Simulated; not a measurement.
Kinetic energies: the exact non-interacting value of the Kohn-Sham orbitals and orbital-free approximations, as 100 (|E| - |E exact|)/|E exact|, negative where the magnitude is too small. Species: Ra [Rn] 7s2; Ir4+ [Xe] 4f14 5d5. All-electron calculation, non-relativistic Kohn-Sham, LDA (Slater exchange, Perdew-Wang correlation), spin-polarised, spherical densities, point nucleus. Program: a radial shooting solver on a logarithmic mesh with Libxc functionals. Every spin shell is full or empty, so the densities are truly spherical. Functionals are evaluated on that one density, not self-consistently.

| functional | Ra | Ir4+ |
|---|---|---|
| exact (hartree) | 23081.9 | 16792.4 |
| Thomas-Fermi | -4.46 | -4.70 |
| von Weizsacker | -65.74 | -64.13 |
| TF + vW | +29.80 | +31.17 |
| TF + vW/9 | -0.66 | -0.71 |
| TF + vW/5 | +2.39 | +2.48 |
| LC94 | +0.04 | -0.01 |
| APBEK | +0.06 | +0.02 |
| revAPBEK | +0.19 | +0.16 |
| Perdew 92 | -0.65 | -0.71 |
| Thakkar | -0.79 | -0.79 |
| Pearson | -0.80 | -0.87 |
| LKT | +15.35 | +16.12 |
| PG1 | +11.95 | +12.57 |
| DePristo-Kress | -0.19 | -0.22 |
| Ernzerhof | -0.46 | -0.50 |

Of two timed runs behind this, the shorter took 0.33 s of wall time and the longer 0.37 s, on one thread (processor not recorded).
